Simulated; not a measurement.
The numbers below are computed, except where a source is named.
Hs9+, 99 electrons, occupied as [Rn] 5f13 (the NIST ground configuration).

Code: a radial shooting solver on a logarithmic mesh with Libxc functionals. Model: non-relativistic Kohn-Sham, LDA (Slater exchange, Perdew-Wang correlation), spin-unpolarised, spherical densities, point nucleus; relativity is left out, which matters for an element this heavy.

Energy parts (eV):
| part | energy |
|---|---|
| total | -1021148.95 |
| kinetic | 1020920.16 |
| electron-nucleus | -2408957.72 |
| Hartree | 381830.92 |
| exchange-correlation | -14942.30 |

Orbitals (lengths in bohr, moments of r in powers of bohr; <r^-3> diverges for s and p1/2; r(90%) holds 90 % of the orbital's charge):
| orbital | occ. | eigenvalue (eV) | <r> | <r^-3> | r(90%) | <1/r> |
|---|---|---|---|---|---|---|
| 1s | 2 | -140214.8 | 0.01399 | - | 0.0249 | 107.4 |
| 2s | 2 | -25239.72 | 0.05821 | - | 0.0890 | 25.64 |
| 2p | 6 | -24558.73 | 0.04898 | 46400 | 0.0789 | 25.70 |
| 3s | 2 | -6808.772 | 0.1432 | - | 0.208 | 10.24 |
| 3p | 6 | -6462.392 | 0.1352 | 10870 | 0.201 | 10.22 |
| 3d | 10 | -5812.853 | 0.1164 | 2013 | 0.179 | 10.19 |
| 4s | 2 | -1969.935 | 0.2972 | - | 0.421 | 4.787 |
| 4p | 6 | -1800.820 | 0.2943 | 3033 | 0.422 | 4.723 |
| 4d | 10 | -1482.507 | 0.2857 | 527.3 | 0.419 | 4.597 |
| 4f | 14 | -1034.358 | 0.2646 | 147.7 | 0.401 | 4.414 |
| 5s | 2 | -559.8832 | 0.5853 | - | 0.821 | 2.347 |
| 5p | 6 | -487.2290 | 0.6006 | 837.6 | 0.849 | 2.264 |
| 5d | 10 | -355.6781 | 0.6380 | 129.1 | 0.918 | 2.085 |
| 5f | 13 | -189.7455 | 0.7417 | 26.33 | 1.11 | 1.739 |
| 6s | 2 | -184.0777 | 1.197 | - | 1.67 | 1.091 |
| 6p | 6 | -159.1644 | 1.275 | 181.1 | 1.79 | 1.017 |

The highest occupied level is 6p at -159.16 eV. Virial ratio -V/T = 2.00022. Summed over all electrons, <r^2> = 33.25 bohr^2, which gives a Langevin (diamagnetic) susceptibility term of -26.3 x 10^-6 cm^3/mol. The density falls to 0.001 e/bohr^3 at r = 2.63 bohr. The electron density at the nucleus is 9.131e+05 e/bohr^3. For comparison, the ionisation energy in NIST's Atomic Spectra Database is 174 eV (theoretical). In exact Kohn-Sham theory the highest level is minus the ionisation energy, but local and semilocal functionals leave it too shallow, through self-interaction and a potential that decays too fast; potentials with the right tail come closer.

Beside tabulated values, note that spin-unpolarised runs miss the spin-polarisation part of the exchange energy of open shells.

The run behind this took 0.13 s of wall time on one thread (processor not recorded).
